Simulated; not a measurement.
Reaction (redistribution): `B[SiH](C)[SiH3]` + `CNB(F)S` → `CNB(F)[SiH3]` + `B[SiH](C)S`

Isolated molecules relaxed with PBE0-D4/def2-TZVP; ΔE leaves out vibrations. CBS: MP2 limit from def2 TZ/QZ plus the TZ coupled-cluster correction, frozen cores. Each species was taken in one conformer, which may not be the lowest.

```json
{"species": "`B[SiH](C)[SiH3]`", "CCSD(T)/CBS(def2) energy (Eh)": "-646.38404"}
{"species": "`CNB(F)S`", "CCSD(T)/CBS(def2) energy (Eh)": "-618.25562"}
{"species": "`CNB(F)[SiH3]`", "CCSD(T)/CBS(def2) energy (Eh)": "-510.71660"}
{"species": "`B[SiH](C)S`", "CCSD(T)/CBS(def2) energy (Eh)": "-753.91453"}
```

**Question.** Work out ΔE.

**Answer.** ΔE = (-510.71660) + (-753.91453) − (-646.38404) − (-618.25562) = 0.00853 Eh = +22.4 kJ/mol.

Largest T1 diagnostic among the species: 0.013.

In def2-TZVPP, CCSD(T) changes the Hartree–Fock value by +6.5 kJ/mol (the triples alone add +1.2 kJ/mol) and MP2 changes it by +5.9 kJ/mol.

Wall times of runs on species here (10 to 13 atoms): PBE0-D4/def2-TZVPP single point (4 runs), 1.9 to 8.5 s each; PBE0-D4/def2-TZVP vibrational analysis (2 runs), 2.6 to 5.8 min each. They ran on 2 to 4 threads of various Arm Neoverse and Intel Xeon processors. The hosts were shared, and the program was a development build.
